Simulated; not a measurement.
Gas-phase electronic energies from the program, PBE0-D4/def2-TZVP geometries. CBS: MP2 limit from def2 TZ/QZ plus the TZ coupled-cluster correction, frozen cores. Functionals use def2-TZVPP. Elements past krypton have def2 core potentials. For I outer-core shells are correlated without core-valence functions, which leaves a few kJ/mol of doubt a bond.

Consider the redistribution: `C[Si](Cl)(Cl)I` + silicon tetrachloride → `Cl[Si](Cl)(Cl)I` + `C[Si](Cl)(Cl)Cl`.

`C[Si](Cl)(Cl)I`:

Z-matrix (Å, degrees):
```
C
Si 1 1.845
H 1 1.091 2 110.0
H 1 1.092 2 109.6 3 -120.0
H 1 1.092 2 109.9 3 120.1
Cl 2 2.042 1 110.2 3 60.4
Cl 2 2.042 1 110.1 3 179.5
I 2 2.430 1 110.9 3 -60.1
```

`Cl[Si](Cl)(Cl)Cl`:

```xyz
5

Cl   -1.750    0.910   -0.441
Si    0.000    0.000    0.000
Cl    0.340    0.122    1.989
Cl   -0.094   -1.943   -0.549
Cl    1.504    0.910   -0.998
```

`Cl[Si](Cl)(Cl)I`:

Cartesian coordinates in Å:
```
Cl -1.492 -1.261 -0.621
Si 0.020 -0.038 -0.049
Cl 1.592 -1.172 0.545
Cl 0.586 1.092 -1.634
I -0.705 1.380 1.759
```

`C[Si](Cl)(Cl)Cl`:

Cartesian coordinates in Å:
```
C -0.616 0.208 -0.825
Si 0.464 -0.157 0.621
Cl 2.251 -0.923 0.008
Cl 0.829 1.539 1.692
Cl -0.424 -1.514 1.856
H -0.130 0.936 -1.478
H -0.804 -0.707 -1.390
H -1.569 0.617 -0.484
```

Is it downhill or uphill in electronic energy at CCSD(T)/CBS, and by how much? (An estimate is asked.)

Computed: Nearly level: ΔE = +0.2 kJ/mol.

What do these levels give: PBE-D4, revPBE-D4, B97M-V, r2SCAN0-D4, ωB97X-V, BLYP, BHLYP, LC-ωPBE, RPA@PBE/def2-TZVPP, CCSD/def2-TZVPP, MP2/def2-QZVPP, HF/CBS(def2)? (Estimate.)

The program gave: PBE-D4 -0.7, revPBE-D4 -0.7, B97M-V -0.4, r2SCAN0-D4 0.3, ωB97X-V 0.1, BLYP -1.1, BHLYP 0.0, LC-ωPBE 0.1, RPA@PBE/def2-TZVPP 0.7, CCSD/def2-TZVPP 0.8, MP2/def2-QZVPP 0.4, HF/CBS(def2) 0.8 kJ/mol.

Largest T1 diagnostic among the species: 0.009.

Leaving LDA and LC-ωPBE aside and taking each functional with its dispersion term where it has one, the values, not all of them listed here, spread over 1.6 kJ/mol, from BLYP-D4 to PBE-QIDH.

Wall times of runs on species here (5 to 8 atoms): BLYP-D4/def2-TZVPP single point (4 runs), 0.7 to 2.1 s each; PBE-D4/def2-TZVPP single point (4 runs), 0.85 to 2.4 s each; r2SCAN0-D4/def2-TZVPP single point (4 runs), 1.9 to 6.5 s each; wB97X-V/def2-TZVPP single point (4 runs), 2.6 to 8.5 s each; PBE0-D4/def2-TZVP relaxation (4 runs), 9 to 20 s each; PBE0-D4/def2-TZVP vibrational analysis (4 runs), 22 to 97 s each. They ran on 2 to 4 threads of AMD EPYC 9R45 or Intel Xeon Platinum 8581C (where recorded). Some hosts were shared, so the times are rough. The program was a development build.
